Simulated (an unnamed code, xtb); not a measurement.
One start relaxed at several levels (xtb for GFN2-xTB, else the unnamed code in def2-TZVP; the unnamed code runs restricted): GeFCl3, start shape: square pyramidal with the centre at the apex.

```xyz
5

Ge     0.2130     0.5197     0.4304
F     -0.0986     1.2007    -1.1472
Cl    -1.9581     0.2553     0.3120
Cl     0.0317    -1.5471     1.1326
Cl     1.8120    -0.4287    -0.7278
```
Charge 0, spin multiplicity 1.

Bonds are judged by distance (1.2 times the sum of covalent radii, 1.32 for bridging hydrogen, 1.5 where pieces are held stiffly; atoms across a flat four-ring of two O, N, S or halogen bridges, and doubly bridged s-block atoms, are not joined).

```csv
level,first stationary point,lowering from it (kcal/mol),final structure,point group,Cl–Ge bonds (Å),F–Ge bonds (Å),lowest mode (cm⁻¹),"rough cost (core-s, shared machine)"
GFN2-xTB,minimum,0.0,"same bonds, tetrahedral",C3v,2.103,1.777,104,-
PBE,minimum,0.0,"same bonds, tetrahedral",C3v,2.130,1.737,126,200
PBE0,minimum,0.0,"same bonds, tetrahedral",C3v,___,___,___,300
```

**Question.** Estimate the withheld PBE0 entries.

**Answer.** 
- PBE0, Cl–Ge bonds (Å): 2.107
- PBE0, F–Ge bonds (Å): 1.711
- PBE0, lowest mode (cm⁻¹): 133
